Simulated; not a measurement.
Cu(CO)(SMe) (C₂H₃CuOS). The state is a singlet with charge 0. Geometry r2SCAN-D4/def2-SVP; atoms count from 1.

```xyz
8

Cu   -0.097    1.278    0.617
C     0.838    2.151    1.866
O     1.455    2.683    2.666
S    -1.233    0.272   -0.873
C    -0.364   -1.340   -1.031
H     0.677   -1.212   -1.364
H    -0.898   -1.927   -1.792
H    -0.377   -1.906   -0.089
```

Question: Estimate the Mulliken populations from the PBE0/def2-TZVP orbitals of the program.

Answer: 
```tsv
atom	charge (e)	d electrons
Cu1	0.11	9.69
C2	0.08	–
O3	-0.01	–
S4	-0.25	–
C5	-0.33	–
H6	0.13	–
H7	0.15	–
H8	0.13	–
```
Mulliken values and Mayer orders depend strongly on the basis.

Question: And the Mayer bond orders between bonded heavy atoms (over 0.3)?

Answer: Cu1–C2 0.80 (1.79 Å); Cu1–S4 1.18 (2.13 Å); C2–O3 2.35 (1.14 Å); S4–C5 0.98 (1.84 Å).
